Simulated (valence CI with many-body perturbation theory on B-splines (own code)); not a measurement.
The numbers below are computed, except where a source is named.
Hyperfine factors and g values of Ts³⁴⁺

Method: valence CI with perturbative core correlation (CI+MBPT): five valence electrons over a frozen Dirac-Fock core [Xe] 4f14 5d10, a basis of 7 s, 7 p, 7 d, 7 f, 4 g, 2 h functions for each j, with the one-electron correlation potential Σ1 (screened to all orders), the two-electron term Σ2, the three-electron term Σ3, Breit, model QED; selected single and double excitations, second order for the rest, scaled by the run's own slope (own B-spline code, finite nucleus).

No measured spectrum was set against this ion. As an estimate, large intervals hold to a few tenths of a per cent, small ones and those within an open d or f shell to about a per cent. Among the levels kept, up to 890 cm⁻¹ of a level comes from second order outside the variational space, and about a tenth of that is noise between levels of different J, which matters for small intervals. The start configuration was taken from a lighter ion of the sequence.

A/g_I is the dipole constant over the nuclear g factor μ/I (μ in nuclear magnetons, uniformly magnetised nucleus), B/Q the quadrupole constant per barn. Both hold the static response of the core; the bare values leave it out. Large factors of s and p1/2 electrons are usually good to 5 to 10 %; those of open d and f shells near neutrality can be off by tens of per cent, and small factors of p3/2, d and f electrons come from cancelling terms and can be off by a factor of two or in sign, in half-filled shells by more. B is blank for J = 1/2, where it vanishes, and for nearly pure S terms. Energies count from the lowest level.

Levels are named by their leading jj configuration (3d3/2^4 stands for four electrons in 3d with j = 3/2), which in mixed levels can hold well under half, so a name can repeat and another be missing. Letters in brackets count levels of one name in rising energy.

```csv
Level,E (eV),g,A/g_I (MHz),A/g_I bare,B/Q (MHz/b),B/Q bare
(5f5/2^5) J=5/2,0.000,0.755,9240,7780,-9890,-7510
(5f5/2^4 5f7/2) J=7/2 [a],9.351,0.976,5090,5470,-8130,-6270
(5f5/2^4 5f7/2) J=5/2 [a],10.028,0.916,6140,6430,-6140,-4310
(5f5/2^4 5f7/2) J=3/2 [a],10.475,0.844,7250,7530,-3170,-2040
(5f5/2^4 5f7/2) J=1/2,11.475,-0.069,24300,16600,,
(5f5/2^4 5f7/2) J=15/2,12.253,0.991,4690,5780,3170,1410
(5f5/2^4 5f7/2) J=9/2 [a],12.358,1.007,4430,5500,-3670,-3030
(5f5/2^4 5f7/2) J=11/2 [a],13.111,1.002,4450,5640,-307,-628
(5f5/2^4 6s) J=7/2,13.383,0.614,-327000,-312000,-6810,-5190
(5f5/2^4 5f7/2) J=13/2,13.542,0.993,4630,5750,-104,-707
(5f5/2^4 5f7/2) J=7/2 [b],14.073,1.072,3230,4990,690,373
(5f5/2^4 6s) J=9/2,15.229,0.944,315000,302000,-7650,-5860
(5f5/2^4 5f7/2) J=9/2 [b],15.406,1.079,3030,5050,7230,5060
(5f5/2^4 5f7/2) J=5/2 [b],16.187,1.248,160,3680,1790,1000
(5f5/2^4 6s) J=3/2,16.714,0.583,-579000,-552000,4700,3680
(5f5/2^4 5f7/2) J=11/2 [b],16.957,1.100,2730,5140,13700,9550
(5f5/2^4 5f7/2) J=3/2 [b],17.307,1.502,-5110,180,5900,4050
(5f5/2^4 6s) J=5/2,17.415,1.139,584000,559000,6270,4900
(5f5/2^3 5f7/2^2) J=9/2 [a],20.634,1.033,4090,4710,-6410,-4860
(5f5/2^3 5f7/2^2) J=5/2 [a],21.051,0.916,6060,6490,-6850,-4940
(5f5/2^3 5f7/2^2) J=3/2 [a],21.774,0.760,8870,7560,269,31.6
(5f5/2^3 5f7/2^2) J=7/2 [a],21.849,1.056,3700,4410,50.6,49.3
(5f5/2^3 5f7/2^2) J=15/2 [a],21.875,1.060,3390,5100,-1000,-1460
(5f5/2^3 5f7/2^2) J=11/2 [a],21.887,1.046,3730,4880,-4510,-3510
(5f5/2^3 5f7/2^2) J=1/2 [a],22.060,0.212,18700,16100,,
(5f5/2^4 5f7/2) J=7/2 [c],22.361,1.265,-456,3430,14300,9880
(5f5/2^3 5f7/2^2) J=13/2 [a],22.366,1.053,3560,5040,-3090,-2660
(5f5/2^3 5f7/2^2) J=17/2 [a],22.881,1.020,4180,5310,6730,4450
(5f5/2^4 6s) J=1/2,23.202,2.386,2890000,2760000,,
(5f5/2^3 5f7/2^2) J=5/2 [b],23.218,1.160,1870,3500,778,672
(5f5/2^3 5f7/2^2) J=7/2 [b],23.535,0.991,4610,5950,-1150,-871
(5f5/2^3 5f7/2^2) J=9/2 [b],23.729,1.091,2940,4490,5960,4070
(5f5/2^3 5f7/2 6s) J=11/2 [a],23.808,1.044,192000,184000,-4230,-3430
(5f5/2^3 5f7/2 6s) J=9/2 [a],23.816,0.918,-119000,-113000,-4790,-3730
(5f5/2^3 5f7/2^2) J=3/2 [b],24.247,1.585,-6160,-2190,4360,3040
(5f5/2^3 5f7/2^2) J=15/2 [b],24.367,1.007,4420,5430,1410,944
(5f5/2^3 5f7/2^2) J=9/2 [c],24.388,1.032,3980,5280,-370,-352
(5f5/2^3 5f7/2^2) J=19/2,24.728,1.030,3950,5300,10200,6840
(5f5/2^3 5f7/2^2) J=11/2 [b],24.825,1.020,4140,5510,-632,-609
(5f5/2^3 5f7/2 6s) J=1/2 [a],24.865,-0.367,-988000,-945000,,
```

The run behind this took 22 min of wall time on one thread of Intel Xeon at 2.3 GHz. The host was shared with other jobs.
